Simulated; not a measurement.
**One elementary step**

Start structure (Ge₄H₁₁OF, singlet), relaxed at PBE0-D4/def2-TZVP:

```
17
angstrom
Ge -0.3222 0.2370 0.0417
Ge 2.0205 -0.4173 -0.0975
Ge -0.9134 2.0526 -1.4673
Ge -1.0791 0.6130 2.3243
F -1.3358 -1.1255 -0.5158
H 0.5479 -3.8031 -0.7460
O 0.5843 -2.9869 -1.2482
H 2.3319 -1.5871 0.8408
H 2.4507 -0.6958 -1.5382
H 2.7704 0.8325 0.4181
H -2.4168 2.3527 -1.3709
H -0.5523 1.6786 -2.9121
H -0.1221 3.3056 -1.0559
H -0.2847 1.7880 2.9190
H -2.5759 0.9574 2.3408
H -0.8319 -0.6417 3.1757
H -0.2714 -2.5601 -1.1083
```

The step: Ge₄H₉F ([F][Ge]([GeH3])([GeH3])[GeH3]) + H₂O → Ge₃H₇OF ([OH][Ge]([F])([GeH3])[GeH3]) + GeH₄; bonds formed: Ge1–O7, Ge2–H6; bonds broken: Ge1–Ge2, H6–O7. Basis: def2-TZVPP and def2-QZVPP; cores frozen in the correlated methods. Filled d shells of the heavier atoms are correlated. The def2 sets are not built for correlating such inner shells, so the correlated values are less sure here. Extrapolation: Hartree–Fock as exp(−7.88 √X), correlation as X^−2.97. Energies below are by CCSD(T) at an estimated basis limit (MP2 extrapolated from triple and quadruple zeta, plus CCSD(T) − MP2 in triple zeta).

**Question.** What are the electronic barrier and the energy of the step, from the start structure to the end structure? (Judge from chemistry; the value comes from the calculation.)

**Answer.** The calculation gives: Barrier 180.5 kJ/mol; step energy 14.9 kJ/mol (uphill); reverse barrier, their difference, 165.6 kJ/mol. Barrier and step energy count from the start structure, the reverse barrier from the end structure.

The saddle point: One imaginary mode of 466i cm⁻¹.
```tsv
pair	start (Å)	saddle (Å)	end (Å)
Ge1–O7	3.59	1.95	1.78
Ge2–H6	3.75	2.04	1.53
Ge1–Ge2	2.44	3.13	4.22
H6–O7	0.96	1.11	3.26
```

Zero-point energy (harmonic, PBE0-D4): ZPE is 254.2 kJ/mol at the start and 242.5 kJ/mol at the saddle, so the barrier goes from 180.5 to 168.8 kJ/mol.

T1 diagnostic: at most 0.013.

Labels in which every atom is bracketed show which atoms are joined, not bond orders.

For scale, one of the runs: CCSD(T)/def2-TZVPP, 408 basis functions, launched by `dft run in.yaml --threads 4 --pin off --events-out ev --progress --plain --max-ram 63488MiB --backend cuda --devices 0, --max-vram 37GiB`. Time: 62 s of wall clock on 4 CPU threads of an AMD EPYC 7R13 and a share of one NVIDIA H100; the host was shared. Peak host memory: 0.91 GiB.
